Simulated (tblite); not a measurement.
Compound: C₆H₇BBrF.
SMILES with atom numbers: `[CH2:1]=[C:2]([CH3:3])[C@@H:4]([Br:5])[C:6]#[C:7][BH:8][F:9]` (hydrogens: H10, H11 on C1; H12, H13, H14 on C3; H15 on C4; H16 on B8)

Computed with GFN2-xTB (tblite), gas phase: L-BFGS steps from a force-field or distance-geometry start until the largest atomic force falls under 0.01 eV/Å.

Step 99: E = -719.0701 eV
```
atom  x, y, z in Å  |  force x, y, z in eV/Å
C1     -1.4389   -0.7740    0.6499    0.008   0.002  -0.020
C2     -1.0735    0.0054   -0.3578   -0.010   0.009  -0.024
C3     -1.9683    0.3009   -1.5275   -0.032   0.008  -0.002
C4      0.2694    0.6714   -0.3957    0.010   0.002  -0.002
Br5    -0.0142    2.6602   -0.1058   -0.003   0.013   0.024
C6      1.2294    0.2043    0.5605   -0.003  -0.013  -0.013
C7      2.0558   -0.1439    1.3720   -0.021  -0.015   0.002
B8      3.0698   -0.6246    2.3829   -0.005   0.005   0.003
F9      3.3326   -1.9116    2.4647   -0.001  -0.006  -0.004
H10    -2.4105   -1.2367    0.6718    0.008  -0.003  -0.026
H11    -0.7825   -0.9898    1.4745    0.009   0.030   0.037
H12    -1.5452    1.0656   -2.1756   -0.006  -0.002   0.035
H13    -2.9419    0.6464   -1.1839    0.016  -0.018   0.001
H14    -2.1243   -0.6015   -2.1184    0.013   0.006   0.011
H15     0.6966    0.6419   -1.4018    0.019  -0.031  -0.017
H16     3.6382    0.0950    3.1151   -0.001   0.014  -0.005
```

Step 100: E = -719.0705 eV
```
atom  x, y, z in Å  |  force x, y, z in eV/Å
C1     -1.4429   -0.7728    0.6495    0.000   0.002   0.008
C2     -1.0753    0.0063   -0.3574   -0.008  -0.008  -0.030
C3     -1.9673    0.3006   -1.5296   -0.021   0.005   0.002
C4      0.2686    0.6697   -0.3934    0.007   0.013  -0.014
Br5    -0.0164    2.6585   -0.1000    0.005   0.011   0.023
C6      1.2283    0.2009    0.5620    0.005  -0.017  -0.006
C7      2.0552   -0.1496    1.3722   -0.024  -0.001  -0.005
B8      3.0740   -0.6243    2.3812   -0.017  -0.017  -0.003
F9      3.3385   -1.9109    2.4680    0.001   0.003  -0.004
H10    -2.4150   -1.2341    0.6708   -0.002  -0.006  -0.032
H11    -0.7909   -0.9867    1.4781    0.018   0.029   0.027
H12    -1.5434    1.0681   -2.1733   -0.006   0.001   0.022
H13    -2.9426    0.6441   -1.1884    0.013  -0.028  -0.002
H14    -2.1177   -0.6017   -2.1228    0.008   0.021   0.018
H15     0.6957    0.6417   -1.4000    0.018  -0.028  -0.005
H16     3.6436    0.0993    3.1078    0.005   0.020   0.000
```

Step 101: E = -719.0708 eV
```
atom  x, y, z in Å  |  force x, y, z in eV/Å
C1     -1.4474   -0.7708    0.6490   -0.005   0.004   0.032
C2     -1.0767    0.0065   -0.3579   -0.004  -0.020  -0.022
C3     -1.9664    0.2997   -1.5321    0.000   0.003   0.012
C4      0.2678    0.6682   -0.3909    0.003   0.017  -0.022
Br5    -0.0184    2.6564   -0.0909    0.010   0.008   0.018
C6      1.2267    0.1968    0.5639    0.013  -0.021   0.004
C7      2.0540   -0.1558    1.3729   -0.030   0.014  -0.018
B8      3.0785   -0.6241    2.3788   -0.026  -0.034  -0.002
F9      3.3438   -1.9103    2.4714    0.004   0.013  -0.001
H10    -2.4203   -1.2301    0.6685   -0.008  -0.012  -0.032
H11    -0.8005   -0.9820    1.4826    0.022   0.028   0.012
H12    -1.5418    1.0700   -2.1713   -0.006   0.008   0.005
H13    -2.9429    0.6401   -1.1928    0.002  -0.033  -0.004
H14    -2.1107   -0.6022   -2.1275    0.001   0.026   0.017
H15     0.6962    0.6420   -1.3973    0.015  -0.020   0.001
H16     3.6505    0.1047    3.0981    0.009   0.019   0.002
```

Step 102: E = -719.0712 eV
```
atom  x, y, z in Å  |  force x, y, z in eV/Å
C1     -1.4534   -0.7688    0.6487   -0.009   0.009   0.041
C2     -1.0784    0.0056   -0.3588    0.002  -0.021   0.000
C3     -1.9655    0.2991   -1.5346    0.020   0.000   0.014
C4      0.2670    0.6657   -0.3881    0.000   0.011  -0.027
Br5    -0.0182    2.6532   -0.0811    0.013   0.004   0.011
C6      1.2246    0.1912    0.5660    0.011  -0.019   0.010
C7      2.0518   -0.1621    1.3748   -0.024   0.021  -0.020
B8      3.0832   -0.6232    2.3767   -0.026  -0.047  -0.001
F9      3.3514   -1.9087    2.4743    0.006   0.026   0.003
H10    -2.4278   -1.2254    0.6646   -0.006  -0.016  -0.025
H11    -0.8112   -0.9774    1.4872    0.018   0.024  -0.004
H12    -1.5401    1.0735   -2.1679   -0.011   0.015  -0.009
H13    -2.9437    0.6349   -1.1966   -0.008  -0.033  -0.007
H14    -2.1032   -0.6010   -2.1339   -0.003   0.026   0.013
H15     0.6976    0.6402   -1.3936    0.009  -0.009   0.000
H16     3.6583    0.1122    3.0870    0.009   0.010   0.002
```

Problem. Estimate the geometry and energy of step 103. (The exact step hangs on the optimiser's Hessian estimate; all steps are aligned on step 102, rigid shifts and turns removed.)

Solution. E = -719.0715 eV, largest force 0.042 eV/Å
```
atom  x, y, z in Å  |  force x, y, z in eV/Å
C1     -1.4591   -0.7671    0.6492   -0.006   0.012   0.035
C2     -1.0800    0.0040   -0.3594    0.005  -0.008   0.019
C3     -1.9645    0.2991   -1.5365    0.032   0.000   0.016
C4      0.2661    0.6631   -0.3860    0.000  -0.003  -0.020
Br5    -0.0160    2.6500   -0.0725    0.012   0.001   0.004
C6      1.2228    0.1855    0.5674    0.007  -0.015   0.018
C7      2.0496   -0.1662    1.3772   -0.022   0.018  -0.025
B8      3.0865   -0.6223    2.3752   -0.015  -0.039   0.006
F9      3.3585   -1.9067    2.4761    0.005   0.030   0.006
H10    -2.4344   -1.2221    0.6605   -0.002  -0.018  -0.012
H11    -0.8202   -0.9732    1.4910    0.009   0.018  -0.016
H12    -1.5386    1.0774   -2.1643   -0.016   0.020  -0.016
H13    -2.9449    0.6295   -1.2002   -0.012  -0.028  -0.007
H14    -2.0969   -0.5987   -2.1398   -0.005   0.014   0.002
H15     0.6987    0.6374   -1.3904    0.004   0.002  -0.010
H16     3.6650    0.1192    3.0773    0.004  -0.004  -0.001
```

The energy changes by -0.0003 eV. The first-order estimate −F·Δx gives -0.0005 eV and the mean of the old and new forces, exact on a quadratic surface, -0.0003 eV. The step makes an angle of 82° with the force vector and moves no atom by more than 0.014 Å.

The cost below is that of the whole relaxation. The run took 2.3 s wall on Intel Xeon Platinum 8259CL at 2.50 GHz, one thread, shared host with 96 logical CPUs at a one-minute load of 43.
